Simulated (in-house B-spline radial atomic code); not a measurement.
Configurations of the curium ion Cm⁷⁺, with energies counted from [Xe] 4f14 5d10 5f5 6s2 6p4. Level of theory: Dirac-Hartree-Fock, average of configuration, Fermi nucleus of rms radius 5.81532 fm; calculated with a radial B-spline atomic code at the basis-set limit. Energies include first-order Breit, QED and recoil terms.

Occupations are held fixed; configurations that lie above the ionisation limit could autoionise.

```csv
configuration,E - E(ref) (eV),highest orbital,its <r> (bohr)
[Xe] 4f14 5d10 5f6 6s2 6p3,15.549,5f7/2,1.083
[Xe] 4f14 5d10 5f4 6s2 6p4 8g1,85.89,8g7/2,9.898
[Xe] 4f14 5d9 5f5 6s2 6p4 7s1,157.29,7s1/2,2.473
[Xe] 4f14 5d9 5f5 6s2 6p4 8s1,184.68,8s1/2,4.061
[Xe] 4f14 5d9 5f5 6s2 6p4 9g1,214.19,9g7/2,12.92
```

Q: Order these further configurations by energy, lowest first.
A. [Xe] 4f14 5d9 5f5 5g1 6s2 6p4
B. [Xe] 4f14 5d10 5f4 6s2 6p4 10s1
C. [Xe] 4f14 5d9 5f5 6s2 6p4 6g1
D. [Xe] 4f14 5d10 5f5 6s2 6p3 6d1
E. [Xe] 4f14 5d10 5f4 6s2 6p4 10g1

A: D (36.835 eV), B (80.601 eV), E (91.149 eV), A (189.09 eV), C (199.86 eV).

Run times: 11 timed runs behind this took 1.8 to 2.7 s of wall time each (median 2.2 s), on one thread (processor not recorded).
